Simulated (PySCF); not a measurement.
Two-dimensional NMR puzzle

Compound of formula C₇H₁₄SSi. Correlations simulated from computed shifts and the bond graph:

HSQC (one-bond C–H):
```
  δH    δC
2.97  39.8
2.22  42.2
2.13  36.0
2.11  41.4
1.77  28.1
1.63  42.2
1.61  28.1
1.08  41.4
```

COSY cross peaks (H two or three bonds apart, from the bond graph; peaks can be absent where the dihedral angle is near 90°):
```
  δH    δH
2.97  2.22
2.97  1.63
2.22  2.13
2.22  1.63
2.13  2.11
2.13  1.77
2.13  1.63
2.13  1.61
2.13  1.08
2.11  1.08
1.77  1.61
```

HMBC (two and three bonds, from the bond graph):
```
  δH                            δC
4.60                          39.8
2.97                    42.2, 36.0
2.22  42.2, 41.4, 39.8, 36.0, 28.1
2.13  42.2, 41.4, 39.8, 36.0, 28.1
2.11              42.2, 36.0, 28.1
1.77              42.2, 41.4, 36.0
1.63  42.2, 41.4, 39.8, 36.0, 28.1
1.61              42.2, 41.4, 36.0
1.08              42.2, 36.0, 28.1
```

PySCF 2.14 calculation with coordinates at the PBE0-D3(BJ)/def2-SVP level and shieldings: GIAO PBE0/pcSseg-1; non-relativistic, equivalent nuclei averaged, gas phase, a single conformation.

References, each an isolated molecule treated in the same way: ¹H, ¹³C against TMS.

Exchangeable hydrogens are left out of these lists.

Which molecule is this?

Answers

`[SiH3]S[C@H]1C[C@H]2C[C@H](C2)C1`.

Mapped SMILES: `[SiH3:1][S:2][C@H:3]1[CH2:4][C@H:5]2[CH2:6][C@H:7]([CH2:8]2)[CH2:9]1`. Hydrogens are named by the atom that carries them. Ha(C6), Ha(C8) are cis to C4 on the ring; Ha(C4), Ha(C9) are cis to S2 on the ring; Hb(C6), Hb(C8) are trans to C4 on the ring; Hb(C4), Hb(C9) are trans to S2 on the ring.

1. δC 42.2 is C4/C9, an sp3 CH2 in a ring (δH 2.22, 1.63).
2. δC 41.4 is C6, an sp3 CH2 in a ring (δH 1.08, 2.11).
3. δC 39.8 is C3, an sp3 CH bonded to S (δH 2.97).
4. δC 36.0 is C5/C7, an sp3 CH in a ring (δH 2.13).
5. δC 28.1 is C8, an sp3 CH2 in a ring (δH 1.77, 1.61).
6. COSY links 2.97–2.22, 2.97–1.63, 2.22–2.13, 2.22–1.63, 2.13–2.11, 2.13–1.77.

The shifts were computed for this structure.

Shifts are as computed. Against solution values, carbons near 30 ppm lie about +2 ppm off and those near 130 ppm about +5 ppm. Of 1313 compounds with measured shifts, 239 miss one by over three times the rms of a fit or turn the order of signals round; such compounds aren't used in these exercises.

Cost: the PBE0/pcSseg-1 NMR shielding run behind this (23 atoms in its input) took 1.8 min (wall time) on one thread of Arm Neoverse N1, with a peak memory of 1.2 GiB. The host was shared, so the time is rough.
